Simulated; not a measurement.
Values are calculated unless marked as measured or tabulated.
All-electron atom: Md I in [Rn] 5f14 6d1 (not the ground configuration).

Level of theory: non-relativistic Kohn-Sham, PBE, spin-polarised, spherical densities, point nucleus; open shells are filled with parallel spins first (spin-orbit coupling, left out, can overturn this in heavy ions); relativity is left out, which matters for an element this heavy (a radial shooting solver on a logarithmic mesh with Libxc functionals).

Energy parts (eV):
part                       energy
total                  -871748.88
kinetic                 871587.90
electron-nucleus      -2070038.32
Hartree                 340547.88
exchange-correlation    -13846.34

Orbitals (lengths in bohr, moments of r in powers of bohr; <r^-3> diverges for s and p1/2):
| orbital | occ. | eigenvalue (eV) | <r^-3> | <1/r> | <r^4> | <r> |
|---|---|---|---|---|---|---|
| 1s down | 1 | -121933.3 | - | 100.4 | 2.249e-07 | 0.01496 |
| 1s up | 1 | -121933.3 | - | 100.4 | 2.249e-07 | 0.01496 |
| 2s up | 1 | -21537.69 | - | 23.91 | 0.00003465 | 0.06240 |
| 2s down | 1 | -21537.69 | - | 23.91 | 0.00003465 | 0.06240 |
| 2p up | 3 | -20904.27 | 37670 | 23.97 | 0.00002136 | 0.05256 |
| 2p down | 3 | -20904.27 | 37670 | 23.97 | 0.00002136 | 0.05256 |
| 3s down | 1 | -5580.696 | - | 9.496 | 0.001082 | 0.1542 |
| 3s up | 1 | -5580.694 | - | 9.496 | 0.001082 | 0.1542 |
| 3p down | 3 | -5264.214 | 8702 | 9.467 | 0.0009293 | 0.1459 |
| 3p up | 3 | -5264.213 | 8702 | 9.467 | 0.0009293 | 0.1459 |
| 3d down | 5 | -4672.805 | 1601 | 9.431 | 0.0005811 | 0.1259 |
| 3d up | 5 | -4672.805 | 1601 | 9.431 | 0.0005811 | 0.1259 |
| 4s down | 1 | -1462.637 | - | 4.383 | 0.01951 | 0.3236 |
| 4s up | 1 | -1462.637 | - | 4.383 | 0.01951 | 0.3236 |
| 4p down | 3 | -1311.558 | 2353 | 4.313 | 0.01965 | 0.3215 |
| 4p up | 3 | -1311.558 | 2353 | 4.313 | 0.01965 | 0.3215 |
| 4d up | 5 | -1028.512 | 402.7 | 4.176 | 0.01941 | 0.3145 |
| 4d down | 5 | -1028.512 | 402.7 | 4.176 | 0.01941 | 0.3145 |
| 4f down | 7 | -632.2761 | 109.3 | 3.973 | 0.01735 | 0.2954 |
| 4f up | 7 | -632.2756 | 109.3 | 3.973 | 0.01735 | 0.2954 |
| 5s down | 1 | -309.3999 | - | 2.090 | 0.3157 | 0.6527 |
| 5s up | 1 | -309.3960 | - | 2.090 | 0.3156 | 0.6527 |
| 5p down | 3 | -247.4672 | 602.7 | 2.001 | 0.3716 | 0.6752 |
| 5p up | 3 | -247.4629 | 602.7 | 2.001 | 0.3716 | 0.6752 |
| 5d down | 5 | -137.3140 | 87.91 | 1.802 | 0.5673 | 0.7358 |
| 5d up | 5 | -137.3094 | 87.91 | 1.802 | 0.5674 | 0.7358 |
| 6s up | 1 | -34.2808 | - | 0.8345 | 10.56 | 1.539 |
| 6s down | 1 | -34.2038 | - | 0.8357 | 10.48 | 1.537 |
| 6p up | 3 | -18.4956 | 73.44 | 0.7163 | 20.94 | 1.782 |
| 6p down | 3 | -18.3710 | 73.96 | 0.7184 | 20.59 | 1.777 |
| 5f up | 7 | -7.5468 | 13.09 | 1.297 | 4.336 | 1.036 |
| 5f down | 7 | -7.5292 | 13.12 | 1.299 | 4.208 | 1.034 |
| 6d up | 1 | -0.6301 | 0.8728 | 0.2204 | 9080 | 6.790 |

The highest occupied level is 6d up at -0.630 eV. The spin density at the nucleus is -0.3515 e/bohr^3 (1s 0.0009, 2s -0.0018, 3s -0.0014, 4s 0.0010, 5s 0.0125, 6s -0.3627). Summed over all electrons, <r^2> = 121.1 bohr^2, which gives a Langevin (diamagnetic) susceptibility term of -95.9 x 10^-6 cm^3/mol. The density falls to 0.001 e/bohr^3 at r = 4.04 bohr.

Run time: the calculation behind this needed 0.35 s (wall time) on one thread (processor not recorded).
